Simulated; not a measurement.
System: H2SO, charge 0, singlet. H2SO (SMILES SO).
wB97X-D3(BJ)/def2-SVP geometry:
```xyz
4

O     -0.0295     0.6809     0.8555
S      0.0927    -0.3172    -0.4842
H     -0.0185     0.1110     1.6359
H     -1.2288    -0.4841    -0.7315
```
Charge 0, spin multiplicity 1.

Hartree-Fock and CCSD correlation energies in hartree. UHF or UKS for unpaired electrons; spin-orbit terms are left out. Correlated methods leave the cores frozen. No relativity.

| basis | X | E(HF) | E(corr, CCSD) |
|---|---|---|---|
| cc-pV(T+d)Z | 3 | -473.57411 | -0.44619 |
| cc-pV(Q+d)Z | 4 | -473.58501 | -0.47732 |
| cc-pV(5+d)Z | 5 | -473.58765 | withheld |

Question: Fit E(corr) = E∞ + A/X³ to X = 3 and 4, predict X = 5, and compare with the run.

Answer: A = (-0.44619 - (-0.47732))/(1/27 - 1/64) = 1.4539; E∞ = -0.47732 - A/64 = -0.50004; at X = 5, E∞ + A/125 = -0.48841. The run gave -0.48817, 0.24 mEh above the prediction. The same form on X = 4 and 5 gives E∞ = -0.49955, 0.48 mEh above the first estimate.
